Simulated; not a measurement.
Reactions of CH7ClGeSi, SMILES `C[SiH](Cl)[GeH3]`.

Computed with an electronic-structure code on PBE0-D4/def2-TZVP structures; ΔE is electronic, products minus reactants. CCSD(T)/CBS adds triple-zeta CCSD(T) − MP2 to the extrapolated MP2 energy (def2 sets, frozen cores). This one scheme is used for every species, atoms too. Functionals use def2-TZVPP. Open shells (•) are unrestricted, without spin–orbit coupling. Spin–orbit coupling would lower the free atoms: a little for C, Cl, Si; clearly for Ge. For Ge outer-core shells are correlated without core-valence functions, so the limit isn't a true one: a few kJ/mol of doubt a bond, and 10 to 20 or more in all where bonds break to atoms. Scalar relativity is left out up to krypton. Each species was taken in one conformer, which may not be the lowest.

| reaction | r2SCAN-D4 (eV) | PBE-D4 (eV) |
| --- | --- | --- |
| `C[SiH](Cl)[GeH3]` → `C[Si]Cl` + GeH₄ | 2.27 | 2.12 |
| `C[SiH](Cl)[GeH3]` + HCl → `C[SiH](Cl)Cl` + GeH₄ | -0.95 | -0.83 |
| `C[SiH](Cl)[GeH3]` → `[CH2]` (triplet) + `Cl[SiH2][GeH3]` | 4.82 | 5.10 |
| `C[SiH](Cl)[GeH3]` → C• + Cl• + Ge• + 7 H• + Si• | 36.21 | 36.03 |
| `C[SiH](Cl)[GeH3]` + NH₃ → `N[SiH](Cl)[GeH3]` + CH₄ | -0.63 | -0.58 |
| `C[SiH](Cl)[GeH3]` + HCl → `Cl[SiH](Cl)[GeH3]` + CH₄ | -1.03 | -0.99 |
| `C[SiH](Cl)[GeH3]` + `N=C=O` → `C[SiH](Cl)N=C=O` + GeH₄ | -0.88 | -0.72 |
| `C[SiH](Cl)[GeH3]` → `[Cl][GeH3]` + `C[SiH]` | 3.12 | 2.98 |
| `C[SiH](Cl)[GeH3]` + `C[CH2][Zn][CH3]` → `[CH3][Zn][CH2][CH2][GeH3]` + `C[SiH2]Cl` | 0.36 | 0.41 |
| `C[SiH](Cl)[GeH3]` + CH₃OH → `CO[SiH](Cl)[GeH3]` + CH₄ | -0.99 | -0.89 |

(1) Give the CCSD(T)/CBS values in the same order. (Best estimate.)

Largest T1 diagnostic: 0.018, for `N=C=O`.

Answers

(1) The calculation gave: 2.13, -0.92, 5.03, 36.20, -0.61, -1.00, -0.90, 2.94, 0.28, -0.97 eV.

Wall-clock times of runs on species here (2 to 15 atoms): PBE-D4/def2-TZVPP single point (20 runs), 0.25 to 8 s each on 2 to 4 threads, plus one NVIDIA H100 GPU for one of the runs; PBE0-D4/def2-TZVP vibrational analysis (18 runs), 1.5 s to 3.3 min each on 2 to 4 threads, plus one NVIDIA H100 GPU for 2 of the runs. They ran on various AMD EPYC, Arm Neoverse and Intel Xeon processors (where recorded). Some hosts and some GPUs were shared with other jobs. The program was a development build.
